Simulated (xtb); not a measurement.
H$_{5}$O$_{7}$Si$_{2}$, charge -1, singlet, geometry from GFN2-xTB of the parent state (a state made from the parent by changing its charge); GFN0-xTB run with xtb.

Input for xtb:
```
$ xtb mol.xyz --gfn 0 --chrg -1 --uhf 0 --json

# file mol.xyz
14

O     -1.38566584     0.78660913     1.19374284
Si    -1.44979382    -0.46813140     0.23735113
O     -2.72428454    -0.73770735    -0.72031402
O     -1.04288332    -1.88133176     0.90580808
O     -0.20484634     0.13436120    -0.66872121
Si     1.34533370     0.49601259    -0.26815213
O      1.34062698     1.40711970     1.06276785
O      2.23515150    -0.84507062    -0.08154727
O      1.86220299     1.25294659    -1.59312161
H     -3.07490152    -0.01432190    -1.23243207
H     -1.44040589    -2.67660478     0.55969025
H      0.48367677     1.57776362     1.46573652
H      2.06165158    -1.42767514     0.65418423
H      2.79000916     1.21508668    -1.80488245
```

### Question
Write the output that xtb gives for this input, abridged.

### Answer

```
   ID    Z sym.   atoms
    1    8 O      1, 3-5, 7-9
    2   14 Si     2, 6
    3    1 H      10-14

           -------------------------------------------------
          |                Calculation Setup                |
           -------------------------------------------------

molecular fragmentation (1/2 indicates fragments):
11111111211112
# atoms in fragment 1/2:    12     2
 fragment masses (1/2) :      156.20       17.01
CMA distance (Bohr)    :   5.861
constraining FC (au)   :  0.0500

           -------------------------------------------------
          |                 G F N 0 - x T B                 |
           -------------------------------------------------

          ...................................................
          :                      SETUP                      :
          :.................................................:
          :  # basis functions                  58          :
          :  # atomic orbitals                  56          :
          :  # shells                           30          :
          :  # electrons                        56          :
          :  electronic temp.          300.0000000     K    :
          :  accuracy                    1.0000000          :
          :  -> integral cutoff          0.2500000E+02      :
          :  -> integral neglect         0.1000000E-07      :
          ...................................................

         :::::::::::::::::::::::::::::::::::::::::::::::::::::
         ::                     SUMMARY                     ::
         :::::::::::::::::::::::::::::::::::::::::::::::::::::
         :: total energy             -30.706802778073 Eh    ::
         :: gradient norm              0.056077982214 Eh/a0 ::
         :: HOMO-LUMO gap              6.041261078226 eV    ::
         ::.................................................::
         :: H0 energy                -29.309296624123 Eh    ::
         :: repulsion energy           0.219518850191 Eh    ::
         :: electrostat energy        -1.611250210997 Eh    ::
         :: -> Gsolv                   0.000000000000 Eh    ::
         ::    -> Gsasa                0.000000000000 Eh    ::
         ::    -> Gshift               0.000000000000 Eh    ::
         :: dispersion energy         -0.005774793144 Eh    ::
         :: short-range corr.          0.000000000000 Eh    ::
         :: add. restraining           0.000000000000 Eh    ::
         :: total charge              -1.000000000000 e     ::
         :::::::::::::::::::::::::::::::::::::::::::::::::::::

           -------------------------------------------------
          |                Property Printout                |
           -------------------------------------------------

    * Orbital Energies and Occupations

         #    Occupation            Energy/Eh            Energy/eV
      -------------------------------------------------------------
         1        2.0000           -0.7059256             -19.2092
       ...           ...                  ...                  ...
        16        2.0000           -0.4657469             -12.6736
        17        2.0000           -0.4590540             -12.4915
        18        2.0000           -0.4567977             -12.4301
        19        2.0000           -0.4538687             -12.3504
        20        2.0000           -0.4494741             -12.2308
        21        2.0000           -0.4429677             -12.0538
        22        2.0000           -0.4388579             -11.9419
        23        2.0000           -0.4371631             -11.8958
        24        2.0000           -0.4323041             -11.7636
        25        2.0000           -0.4312339             -11.7345
        26        2.0000           -0.4273255             -11.6281
        27        2.0000           -0.4256104             -11.5814
        28        2.0000           -0.4141839             -11.2705 (HOMO)
        29                         -0.1921716              -5.2293 (LUMO)
        30                         -0.1820744              -4.9545
        31                         -0.1766039              -4.8056
        32                         -0.1715450              -4.6680
        33                         -0.1690990              -4.6014
        34                         -0.1529554              -4.1621
        35                         -0.1344313              -3.6581
        36                         -0.1144395              -3.1141
        37                         -0.1089366              -2.9643
        38                         -0.0914569              -2.4887
        39                         -0.0740812              -2.0159
       ...                                ...                  ...
        56                          0.8589417              23.3730
      -------------------------------------------------------------
                  HL-Gap            0.2220123 Eh            6.0413 eV
             Fermi-level            0.0000000 Eh            0.0000 eV

     #   Z          covCN         q      C6AA      α(0)
     1   8 O        0.771    -0.676    28.026     7.102
     2  14 Si       3.282     1.063   138.391    23.236
     3   8 O        1.576    -0.767    29.370     7.327
     4   8 O        1.576    -0.726    28.237     7.184
     5   8 O        1.538    -0.539    23.671     6.575
     6  14 Si       3.289     1.036   138.318    23.162
     7   8 O        1.575    -0.759    29.140     7.298
     8   8 O        1.576    -0.743    28.714     7.245
     9   8 O        1.576    -0.687    27.194     7.050
    10   1 H        0.812     0.344     0.601     1.217
    11   1 H        0.813     0.335     0.625     1.241
    12   1 H        0.814     0.444     0.411     1.006
    13   1 H        0.811     0.355     0.575     1.191
    14   1 H        0.813     0.321     0.660     1.275

 Mol. C6AA /au·bohr⁶  :       3993.656620
 Mol. C8AA /au·bohr⁸  :     138098.925676
 Mol. α(0) /au        :        102.110450

Wiberg/Mayer (AO) data.
largest (>0.10) Wiberg bond orders for each atom

 ---------------------------------------------------------------------------
     #   Z sym  total        # sym  WBO       # sym  WBO       # sym  WBO
 ---------------------------------------------------------------------------
     1   8 O    1.425 --     2 Si   1.264
     2  14 Si   4.393 --     1 O    1.264     3 O    1.115     4 O    1.108
                             5 O    0.891
     3   8 O    2.175 --     2 Si   1.115    10 H    0.977
     4   8 O    2.162 --     2 Si   1.108    11 H    0.977
     5   8 O    2.038 --     6 Si   0.991     2 Si   0.891
     6  14 Si   4.283 --     9 O    1.103     8 O    1.090     7 O    1.078
                             5 O    0.991
     7   8 O    2.140 --     6 Si   1.078    12 H    0.958
     8   8 O    2.148 --     6 Si   1.090    13 H    0.976
     9   8 O    2.155 --     6 Si   1.103    14 H    0.974
    10   1 H    0.985 --     3 O    0.977
    11   1 H    0.983 --     4 O    0.977
    12   1 H    1.027 --     7 O    0.958
    13   1 H    0.987 --     8 O    0.976
    14   1 H    0.981 --     9 O    0.974
 ---------------------------------------------------------------------------

Topologies differ in total number of bonds
Writing topology from bond orders to xtbtopo.mol

 dipole moment from electron density (au)
     X       Y       Z
   1.6140  -1.9170  -1.6146  total (Debye):    7.577

           -------------------------------------------------
          | TOTAL ENERGY              -30.706802778073 Eh   |
          | GRADIENT NORM               0.056077982214 Eh/α |
          | HOMO-LUMO GAP               6.041261078226 eV   |
           -------------------------------------------------

normal termination of xtb
```
